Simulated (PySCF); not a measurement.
## Po (polonium, neutral) across methods

[Xe] 4f14 5d10 6s1 6p4 6d1, one real determinant (an excited configuration). Calculation: PySCF 2.14, in aug-cc-pVQZ-PP with ECP60MDF (7s7p5d3f2g, 92 functions); a scalar-relativistic core potential. The B2PLYP total includes its PT2 part (frozen core); its orbital energies are those of the SCF part.

```
method  E (hartree)  mean ε 6p α (eV)  mean ε 6p β (eV)  mean ε 6d α (eV)  Σ⟨r²⟩ (bohr²)   ⟨S²⟩
  PW91    -237.2419            -9.310            -7.560            -0.533          88.44  6.005
   UHF   -236.10205           -13.643            -9.078            -1.859          89.18  6.022
   LDA    -236.8121            -9.381            -7.717            -0.469          88.38  6.003
r2SCAN    -237.2436            -9.796            -7.567            -0.479          88.37  6.011
B2PLYP    -236.8250           -11.527            -8.679            -1.120          89.07  6.009
   PBE    -237.1543            -9.272            -7.512            -0.515          88.63  6.005
  BLYP    -237.0953            -8.986            -7.545            -0.323          89.47  6.003
  PBE0    -237.1383           -10.519            -8.201            -0.912          88.29  6.006
  TPSS    -237.0583            -9.365            -7.497            -0.482          88.63  6.005
```

⟨L²⟩ = 8.03 against 12 for a pure F term, so this real determinant mixes terms. Energies and moments cover only the electrons outside the core potential. Spin-orbit coupling is strong in this species (close to jj coupling), so the high-spin LS determinant is a model state, not a physical level. The outer electron is Rydberg-like, and this basis confines it to a smaller radius and binds it less than a complete one would.
